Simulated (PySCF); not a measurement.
Isomers of CH6B2O. Isolated molecules, 0 K electronic values unless said otherwise. One relaxed conformer stands for each flexible species; it need not be the lowest. Strings in code marks are SMILES.

Quantity: electronic energy of isomers of CH6B2O relative to `BOBC`, in kJ/mol.

Level 1: M06-2X/def2-TZVP // B3LYP-D3(BJ)/def2-TZVP (PySCF)
Level 2: PBE-D3(BJ)/def2-TZVP // B3LYP-D3(BJ)/def2-TZVP (PySCF)
Level 3: B3LYP/6-31G* // B3LYP-D3(BJ)/def2-TZVP (PySCF)
Level 4: HF/STO-3G // B3LYP-D3(BJ)/def2-TZVP (PySCF)

```
species                                            level 2  level 3  level 4
-------------------------------------------------  -------  -------  -------
`BBOC`                                               235.4    244.1    245.8
`BCBO`                                               100.3    136.1    163.5
`CBBO` (C–B–B–O torsion -95°, B–B–O–H torsion 0°)    140.8    180.4    208.5
`BCOB`                                               212.3    216.7    216.2
`BC(B)O`                                             335.7    376.0    419.2
```

### Question
What does level 1 give for each, and how far do the other levels lie from it on average?

### Answer

- `BBOC`: 242.8
- `BCBO`: 106.9
- `CBBO` (C–B–B–O torsion -95°, B–B–O–H torsion 0°): 156.1
- `BCOB`: 213.4
- `BC(B)O`: 348.8
Mean absolute difference from level 1, which has limits of its own, over these rows (drawn at random from the members that have all these levels): level 2 8.71 kJ/mol, level 3 17.04 kJ/mol, level 4 37.03 kJ/mol.
